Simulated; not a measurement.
Species: the californium ion Cf13+. Configuration: [Hg] 5f3 6p2. Calculated with a radial shooting solver on a logarithmic mesh with Libxc functionals: scalar-relativistic Kohn-Sham, PBE, spin-unpolarised, spherical densities, finite nucleus; Fermi nuclear charge, rms radius 5.84 fm (estimated from 0.836 A^(1/3) + 0.57 fm).

Local quantities along the radius. ELF = 1/(1 + alpha^2) is the electron localisation function; alpha = (tau - tau_W)/tau_unif compares the Pauli kinetic energy density with that of the uniform gas. tau is taken from the large components.

r (bohr)    ELF    alpha
0.00108   1.000  0.02094
0.001247  0.999  0.02287
0.001452  0.999  0.02536
0.001676  0.999  0.02830
0.001952  0.999  0.03220
0.002272  0.999  0.03722
0.002624  0.998  0.04340
0.003055  0.997  0.05206
0.003528  0.996  0.06316
0.004107  0.994  0.07939
0.004743  0.990   0.1012
0.005521  0.982   0.1346
0.006377  0.968   0.1818
0.007423  0.938   0.2574
0.008642  0.877   0.3743
0.009981  0.774   0.5408
0.01162   0.616   0.7890
0.01342   0.464    1.074
0.01562   0.360    1.333
0.01804   0.336    1.404
0.021     0.391    1.248
0.02426   0.504   0.9918
0.02824   0.637   0.7554
0.03287   0.724   0.6167
0.03796   0.746   0.5830
0.0442    0.696   0.6603
0.05104   0.572   0.8656
0.05942   0.414    1.190
0.06862   0.350    1.362
0.07989   0.422    1.170
0.09226   0.573   0.8632
0.1074    0.688   0.6736
0.125     0.684   0.6790
0.1444    0.547   0.9092
0.1681    0.352    1.357
0.1942    0.332    1.420
0.226     0.512   0.9770
0.261     0.677   0.6915
0.3039    0.710   0.6391
0.3509    0.607   0.8046
0.4086    0.392    1.247
0.4756    0.309    1.495
0.5493    0.457    1.089
0.6395    0.630   0.7657
0.7385    0.636   0.7568
0.8597    0.531   0.9402
0.9929    0.425    1.164
1.156     0.383    1.269
1.335     0.386    1.260
1.554     0.350    1.362
1.809     0.222    1.871
2.089     0.082    3.339
2.432     0.014    8.437
2.809     0.001    27.77
3.27      0.000    139.3

On this mesh the ELF has minima near r = 0.018, 0.069, 0.19, 0.48 bohr, which separate the shells, and maxima near 0.038 (0.75), 0.11 (0.69), 0.30 (0.71), 0.74 (0.64), 1.3 (0.39).

Cost: the run behind this took 0.18 s of wall time on one thread (processor not recorded).
